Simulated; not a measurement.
The cluster C₈S⁺, relaxed as a doublet with UKS PBE0-D4/def2-SVP, starting from the GFN1-xTB geometry. Force threshold 0.02 eV/Å.

The charge 1 doublet is spin-contaminated (final ⟨S²⟩ up to 1.38, 0.75 for a pure state). Another isomer (doublet) lies 5.00 eV lower at PBE0-D4/def2-TZVP; other spin states weren't run for this one.

Start:

```csv
atom,x (Å),y (Å),z (Å)
S1,1.536,-0.230,-0.813
C2,-1.435,-4.310,1.083
C3,0.335,2.340,-0.297
C4,0.816,1.211,-0.450
C5,-0.195,-2.375,0.032
C6,-0.962,-3.415,0.377
C7,-0.434,4.628,0.451
C8,-0.180,3.561,-0.115
C9,0.520,-1.411,-0.269
```

**Question.** Estimate the energy that the relaxation releases and the steps that it takes.

**Answer.** 0.15 eV, in 10 steps; 24 s on 4 threads of Arm Neoverse V2 on a shared host. No frequencies were taken in this run, so the end may be a saddle point.

**Question.** Does the start keep its bonding and symmetry?

**Answer.** By distances, no bond broke or formed. The bond that changes most is C2–C6, from 1.23 to 1.28 Å (atoms count from 1). Point group Cs at the start, Cs at the end, both within 0.05 Å.

**Question.** Predict the relaxed structure.

**Answer.** 
```xyz
9

S     1.4732   -0.2195   -0.7710
C    -1.4204   -4.4698    1.0266
C     0.3462    2.3836   -0.2731
C     0.7359    1.2072   -0.4458
C    -0.1920   -2.4154    0.0649
C    -0.8992   -3.4824    0.3928
C    -0.3854    4.7706    0.3760
C    -0.1030    3.6152   -0.1074
C     0.4447   -1.3895   -0.2630
```
Bond lengths: 6 × C–C 1.25 to 1.32 Å; 2 × C–S 1.64 Å.
